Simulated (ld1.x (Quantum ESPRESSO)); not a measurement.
**Building the PAW potential for lanthanum (La) (LDA (PZ), fully relativistic).**

ld1.x (Quantum ESPRESSO) 7.5 input, shortened:

```
&input
   title='La', zed=57., rel=2, dft='PZ', iswitch=3,
   config='[Xe] 4f0 5d1 6s1.5 6p0', rel_dist='average'
 /
 &inputp
   pseudotype=3, lpaw=.true., tm=.true., lloc=-1, rcloc=1.65,
   nlcc=.true., new_core_ps=.true., rcore=1.65,
   which_augfun='PSQ', rmatch_augfun_nc=.true.
 /
8
5S  1  0   2.00   0.00  2.35  2.75  0.0
6S  2  0   1.50   0.00  2.35  2.75  0.0
5P  2  1   6.00   0.00  2.30  2.75  0.0
6P  3  1   0.00   0.00  2.30  2.75  0.0
5D  3  2   1.00   0.00  2.20  2.60  0.0
5D  3  2   0.00   0.30  2.20  2.60  0.0
4F  4  3   0.00   0.00  1.35  1.60  0.0
4F  4  3   0.00   0.35  1.35  1.60  0.0
 &test
   configts(1)='4f0 5s2 5p6 5d1 6s1.5 6p0'
 /
```

Open shells are filled in proportion to 2j + 1 (rel_dist='average').

All-electron outer shells of the reference configuration (LDA (PZ), scalar-relativistic, ld1.x):

```csv
shell,level (eV),outermost node (bohr),outermost maximum (bohr)
4p,-202.44,0.34,0.63
4d,-106.66,0.32,0.68
5s,-41.88,0.77,1.41
5p,-25.28,0.83,1.58
4f,-7.40,–,0.75
6s,-6.14,1.85,3.65
5d,-5.84,0.95,2.21
6p,-3.41,2.19,4.63
```

**Question.** Is a potential produced?

**Answer.** No. ld1.x (Quantum ESPRESSO) 7.5 stopped with "new_paw_hamiltonian: negative rho": the spherical valence density built from the smooth waves and the augmentation charge turned negative at some radius.

The calculation behind this lasted 0.3 s of wall time on one thread (processor not recorded).
